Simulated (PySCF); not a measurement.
Ionisation energy of Lr⁵⁹⁺ by level of theory

Lr⁵⁹⁺ [Kr] 4d8 (3F) → Lr⁶⁰⁺ [Kr] 4d7 (4F), as a difference of total energies. All numbers are calculated (PySCF 2.14, the spin-free X2C one-electron Hamiltonian (Gaussian nucleus), in an uncontracted even-tempered set (18 s from 9.2 bohr⁻², ratio 2.5; 14 p from 12 bohr⁻², ratio 2.5; 8 d from 12 bohr⁻², ratio 2.5; 4 f from 55 bohr⁻², ratio 2.7; 3 g from 82 bohr⁻², ratio 2.7)). The calculations carry no spin-orbit coupling.

```
method  ionisation energy (eV)
   UHF                  3946.6
 B97-3                  3949.2
   M06                  3949.7
```

Spin-orbit coupling is strong in these open shells (close to jj coupling). The scalar numbers leave it out and a first-order estimate fails, so it can dominate the gap to the real levels.

Breit and QED terms and the two-electron picture change are absent.

For comparison: 3906 ± 7 eV (theoretical estimate listed by NIST; NIST Atomic Spectra Database, ionization energies).
